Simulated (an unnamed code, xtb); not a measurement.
Two isomers of CH8O2Si3

Structure I is `O=C[SiH2][SiH2][SiH2]O`, a singlet and structure II is `O=C[SiH2][Si@@H](O)[SiH3]`, a singlet. Both are isolated molecules in the gas phase, relaxed with B3LYP-D3(BJ)/def2-SVP, each in the lowest conformer that the search found.

I (Å):

```yaml
atoms:
  - { symbol: C, position_ang: [-3.4893, 1.1736, 1.2333] }
  - { symbol: O, position_ang: [-3.0199, 1.2968, 2.3478] }
  - { symbol: O, position_ang: [-0.4984, 0.5951, 3.3271] }
  - { symbol: Si, position_ang: [-2.5948, 0.2351, -0.2184] }
  - { symbol: Si, position_ang: [-0.2681, 0.4681, 0.0308] }
  - { symbol: Si, position_ang: [0.3204, -0.2886, 2.1886] }
  - { symbol: H, position_ang: [-4.5076, 1.6077, 1.0358] }
  - { symbol: H, position_ang: [-3.0164, -1.1906, -0.0570] }
  - { symbol: H, position_ang: [-3.1703, 0.7510, -1.4962] }
  - { symbol: H, position_ang: [0.3800, -0.3259, -1.0584] }
  - { symbol: H, position_ang: [0.0597, 1.9123, -0.1697] }
  - { symbol: H, position_ang: [1.7801, -0.1178, 2.4233] }
  - { symbol: H, position_ang: [0.0067, -1.7524, 2.2273] }
  - { symbol: H, position_ang: [-1.4126, 0.8490, 3.0945] }
```

II (Å):

| atom | x (Å) | y (Å) | z (Å) |
| --- | --- | --- | --- |
| C | 2.0306 | -1.8184 | -0.7458 |
| O | 1.1054 | -2.1030 | -1.4769 |
| O | -0.9589 | 0.1957 | 2.3884 |
| Si | 1.7472 | -0.6828 | 0.8052 |
| Si | -0.5054 | -1.0497 | 1.3513 |
| Si | -1.7948 | -1.0567 | -0.6238 |
| H | 3.0596 | -2.2105 | -0.9818 |
| H | 2.7564 | -1.0066 | 1.8571 |
| H | 1.9720 | 0.7205 | 0.3434 |
| H | -0.6210 | -2.3909 | 2.0126 |
| H | -1.9033 | 0.2752 | 2.5711 |
| H | -3.1933 | -0.6694 | -0.2425 |
| H | -1.2946 | -0.0397 | -1.5916 |
| H | -1.8415 | -2.4047 | -1.2519 |

Quicker runs give these differences E(II) − E(I): GFN2-xTB +2.9 kcal/mol; HF/STO-3G +4.5 kcal/mol (at GFN2-xTB geometries); r2SCAN-D4/def2-SVP +8.2 kcal/mol (at GFN2-xTB geometries).

Problem. Estimate E(II) − E(I) at the level CCSD(T)/def2-SVP + ΔMP2/def2-TZVPP.

Solution. Calculated at CCSD(T)/def2-SVP + ΔMP2/def2-TZVPP: E(II) − E(I) = +6.2 kcal/mol, so structure I lies lower.

How the difference moves with the method:

| level | geometry | E(II) − E(I) (kcal/mol) | departure from the last row (kcal/mol) | job, with rough time for the two |
| --- | --- | --- | --- | --- |
| GFN2-xTB | GFN2-xTB | +2.9 | −3.3 | optimisation |
| HF/STO-3G | GFN2-xTB | +4.5 | −1.7 | single point, 0.66 s |
| r2SCAN-D4/def2-SVP | GFN2-xTB | +8.2 | +2.0 | single point, 4.6 s |
| B3LYP-D3(BJ)/def2-SVP | B3LYP-D3(BJ)/def2-SVP | +7.4 | +1.2 | optimisation, 97 s |
| HF/def2-SVP | B3LYP-D3(BJ)/def2-SVP | +5.8 | −0.4 | part of the CCSD(T) run |
| MP2/def2-SVP | B3LYP-D3(BJ)/def2-SVP | +7.2 | +1.0 | part of the CCSD(T) run |
| CCSD(T)/def2-SVP | B3LYP-D3(BJ)/def2-SVP | +6.9 | +0.7 | single point |
| CCSD(T)/def2-SVP + ΔMP2/def2-TZVPP | B3LYP-D3(BJ)/def2-SVP | +6.2 |  | single point, 56 s |

As drawn, both hold the same kinds of bond in the same numbers.

None of the levels shown reverses the order. The largest departure from CCSD(T)/def2-SVP + ΔMP2/def2-TZVPP is that of GFN2-xTB, 3.3 kcal/mol. The last row adds to CCSD(T) the change of the MP2 difference between the two basis sets, here −0.7 kcal/mol.

With thermal terms from frequencies at re-optimised GFN2-xTB minima (ideal gas, soft modes damped towards free rotors, one conformer each, 298.15 K, 1 atm): on the last row, ΔE + ΔZPE = +5.9, ΔH = +6.1, ΔG = +5.8 kcal/mol.

The correlated steps freeze 18 core orbitals. Mirror images aren't counted in ΔG. Programs: unnamed code, xtb 6.7.1; the last row on 2 threads of Intel(R) Xeon(R) 6975P-C (Granite Rapids) on a shared host.
